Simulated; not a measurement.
Te3+, 49 electrons, occupied as [Kr] 4d10 5s2 5p1.

Calculated with a radial shooting solver on a logarithmic mesh with Libxc functionals: scalar-relativistic Kohn-Sham, r2SCAN, spin-polarised, spherical densities, finite nucleus; open shells are filled with parallel spins first (spin-orbit coupling, left out, can overturn this in heavy ions); meta-GGA in the generalised Kohn-Sham scheme; Fermi nuclear charge, rms radius 4.7423 fm.

Energy parts (eV):
part                       energy
total                 -184851.820
kinetic                193681.265
electron-nucleus      -445631.537
Hartree                 71865.923
exchange-correlation    -4767.471

Orbitals (lengths in bohr, moments of r in powers of bohr; r(90%) holds 90 % of the orbital's charge):
| orbital | occ. | eigenvalue (eV) | <1/r> | r(90%) |
|---|---|---|---|---|
| 1s up | 1 | -31716.12 | 55.57 | 0.0500 |
| 1s down | 1 | -31716.06 | 55.57 | 0.0500 |
| 2s up | 1 | -4906.656 | 12.73 | 0.185 |
| 2s down | 1 | -4906.652 | 12.73 | 0.185 |
| 2p up | 3 | -4404.827 | 12.18 | 0.171 |
| 2p down | 3 | -4404.790 | 12.18 | 0.171 |
| 3s up | 1 | -1007.983 | 4.560 | 0.472 |
| 3s down | 1 | -1007.953 | 4.560 | 0.472 |
| 3p up | 3 | -843.7408 | 4.331 | 0.480 |
| 3p down | 3 | -843.6992 | 4.331 | 0.480 |
| 3d up | 5 | -595.8325 | 4.088 | 0.466 |
| 3d down | 5 | -595.7895 | 4.088 | 0.466 |
| 4s up | 1 | -199.5130 | 1.815 | 1.10 |
| 4s down | 1 | -199.4110 | 1.814 | 1.10 |
| 4p up | 3 | -148.3513 | 1.660 | 1.20 |
| 4p down | 3 | -148.2613 | 1.659 | 1.20 |
| 4d up | 5 | -73.4640 | 1.373 | 1.48 |
| 4d down | 5 | -73.3058 | 1.376 | 1.47 |
| 4f up | 0 | -10.6221 | 0.4443 | 5.22 |
| 5s up | 1 | -43.6851 | 0.6694 | 2.78 |
| 5s down | 1 | -42.2199 | 0.6783 | 2.76 |
| 5p up | 1 | -32.2378 | 0.5769 | 3.20 |
| 5p down | 0 | -30.5076 | 0.5876 | 3.13 |
| 6s up | 0 | -15.1469 | 0.3139 | 5.99 |

The highest occupied level is 5p up at -32.238 eV. The electron density at the nucleus is 2.349e+05 e/bohr^3 (large components only).

Run time: the run behind this needed 0.28 s of wall time on one thread (processor not recorded).
